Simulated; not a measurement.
All-electron atom: Rb II in [Kr]. All-electron calculation, Dirac Kohn-Sham, PBEsol, spin-unpolarised, spherical densities, finite nucleus; Fermi nuclear charge, rms radius 4.2036 fm. Program: a radial shooting solver on a logarithmic mesh with Libxc functionals.

Normalised radial functions P(r) = r R(r) (large component), r in bohr:

r,4s1/2,4p1/2
0.004483,0.0850,0.0050
0.005837,0.1038,0.0078
0.007601,0.1245,0.0120
0.009977,0.1465,0.0189
0.01299,0.1656,0.0290
0.01692,0.1784,0.0442
0.02203,0.1783,0.0661
0.02868,0.1573,0.0964
0.03735,0.1070,0.1356
0.04863,0.0225,0.1815
0.06383,-0.0951,0.2274
0.08312,-0.2154,0.2546
0.1082,-0.2962,0.2404
0.1409,-0.2795,0.1599
0.1835,-0.1250,0.0037
0.2389,0.1416,-0.1987
0.3111,0.4003,-0.3683
0.4084,0.4742,-0.3979
0.5318,0.2457,-0.2182
0.6925,-0.2152,0.1336
0.9017,-0.6869,0.5254
1.174,-0.9347,0.7957
1.529,-0.8668,0.8411
1.991,-0.5878,0.6787
2.613,-0.2829,0.4152
3.402,-0.0969,0.1939
4.43,-0.0217,0.0654
5.769,-0.0028,0.0145

4s1/2: eigenvalue -37.606 eV, 3 radial nodes at r = 0.0515, 0.209, 0.618 bohr, <r> = 1.45 bohr, 90 % of the charge inside 2.15 bohr. 4p1/2: eigenvalue -22.243 eV, 2 radial nodes at r = 0.184, 0.632 bohr, <r> = 1.69 bohr, 90 % of the charge inside 2.55 bohr.

Timing: the calculation behind this took 0.14 s on one thread of Intel Xeon Platinum 8259CL. The host was shared, so the time is rough.
